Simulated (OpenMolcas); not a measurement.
## Mn3+ in a ligand field

Mn3+ with 6 ligands (cyanide (C-bound), oxide on the axis) in tetragonal octahedral coordination (D4h) at 1.96 Å. A charge of +0.833 e stands 2.8 Å behind each ligand. Ligand basis ANO-RCC-VDZP.

```
Program             : OpenMolcas 26.06
Method              : SS-CASPT2, IPEA 0.25 Eh, imaginary shift 0.1 Eh (closed shells correlated: 3s 3p and the ligand valence shells)
Basis               : ANO-RCC-VTZP [6s5p3d2f1g]
Scalar Hamiltonian  : DKH2, point nucleus
Active space        : 4 electrons in 5 orbitals (3d)
State averaging     : 2S+1 = 5 even, 5 roots; 2S+1 = 3 even, 45 roots; 2S+1 = 1 even, 50 roots
Spin-orbit coupling : RASSI with atomic mean-field integrals over the reference wave functions
```

The lowest spin-free states (labels of D4, the rotations of D4h), above the lowest:

| State | Degeneracy | E (cm-1) |
| --- | --- | --- |
| 2S+1 = 3 | 1 | 0 |
| 2S+1 = 1 | 1 | 4600 |
| 2S+1 = 1 | 1 | 6040 |
| 2S+1 = 1 | 1 | 10570 |
| 3E | 2 | 13770 |
| 2S+1 = 5 | 1 | 15000 |
| 2S+1 = 5 | 1 | 16140 |
| 1E | 2 | 18320 |
| 3E | 2 | 19780 |
| 1E | 2 | 23630 |
| 2S+1 = 3 | 1 | 26620 |
| 2S+1 = 3 | 1 | 27160 |
| 2S+1 = 3 | 1 | 28280 |
| 2S+1 = 3 | 1 | 28290 |
| 3E | 2 | 28700 |
| 2S+1 = 3 | 1 | 29630 |
| 2S+1 = 3 | 1 | 29990 |
| 2S+1 = 1 | 1 | 31770 |
| 2S+1 = 1 | 1 | 31860 |
| 2S+1 = 1 | 1 | 32010 |

The lowest levels with spin-orbit coupling:

```json
{"E (cm-1)": "0", "Degeneracy": "1", "2S+1": "3", "g": ""}
{"E (cm-1)": "14", "Degeneracy": "2", "2S+1": "3", "g": "0.00 0.00 4.00"}
{"E (cm-1)": "4600", "Degeneracy": "1", "2S+1": "1", "g": ""}
{"E (cm-1)": "6050", "Degeneracy": "1", "2S+1": "1", "g": ""}
{"E (cm-1)": "10590", "Degeneracy": "1", "2S+1": "1", "g": ""}
{"E (cm-1)": "13590", "Degeneracy": "1", "2S+1": "3", "g": ""}
{"E (cm-1)": "13590", "Degeneracy": "1", "2S+1": "3", "g": ""}
{"E (cm-1)": "13730", "Degeneracy": "2", "2S+1": "3", "g": "0.00 0.00 2.15"}
{"E (cm-1)": "13870", "Degeneracy": "1", "2S+1": "3", "g": ""}
{"E (cm-1)": "13900", "Degeneracy": "1", "2S+1": "3", "g": ""}
{"E (cm-1)": "15050", "Degeneracy": "1", "2S+1": "5", "g": ""}
{"E (cm-1)": "15050", "Degeneracy": "2", "2S+1": "5", "g": "0.00 0.00 3.90"}
{"E (cm-1)": "15080", "Degeneracy": "1", "2S+1": "5", "g": ""}
{"E (cm-1)": "15080", "Degeneracy": "1", "2S+1": "5", "g": ""}
{"E (cm-1)": "16190", "Degeneracy": "1", "2S+1": "5", "g": ""}
{"E (cm-1)": "16190", "Degeneracy": "2", "2S+1": "5", "g": "0.00 0.00 3.94"}
{"E (cm-1)": "16210", "Degeneracy": "1", "2S+1": "5", "g": ""}
{"E (cm-1)": "16210", "Degeneracy": "1", "2S+1": "5", "g": ""}
{"E (cm-1)": "18340", "Degeneracy": "2", "2S+1": "1", "g": "0.00 0.00 2.23"}
{"E (cm-1)": "19680", "Degeneracy": "1", "2S+1": "3", "g": ""}
```

Powder χT (cm3 K/mol): 0.196 at 2 K, 0.772 at 10 K, 0.977 at 50 K, 0.99 at 100 K, 1 at 200 K, 1.01 at 300 K. The effective moment at 300 K is 2.828 √(χT) = 2.85 μB.

The lowest level has 2S+1 = 3, for which the spin-only value is χT = S(S+1) / 2 = 1.000 cm3 K/mol (g = 2). The computed 1.013 at 300 K differs by +0.013, through orbital momentum, spin-orbit coupling and any other state in reach.

Over all roots computed the reference weight is 0.55 to 0.58; a low but even weight reflects the number of correlated electrons. The least metal-like active orbital is 81 % on the metal (Löwdin) and no ligand orbital is active, so the numbers are rough. Ligand-to-metal charge-transfer states are missing. With cyanide B can be far above the real value. With no ligand orbital active B as a rule stays too high, so bands that hang on it stand too high and its fall with covalency is understated. With one d shell and no ligand orbital active, 10Dq can be off by a tenth or more. No π* orbital is active, which lowers the field, and the bond length is a model value, so 10Dq can be off either way by tens of per cent, and charge-transfer states below the high d-d states are missing. No measured value stands beside these numbers; the geometry was imposed, not optimised, and the real ion may take another.

The CASPT2 steps took 21 min on 1 thread of Arm Neoverse V1, with other jobs on the host; the integral step is not counted.

A state without a sure symmetry label is named by its multiplicity alone. With an even number of electrons the g values are those of a degenerate or nearly degenerate non-Kramers pair.
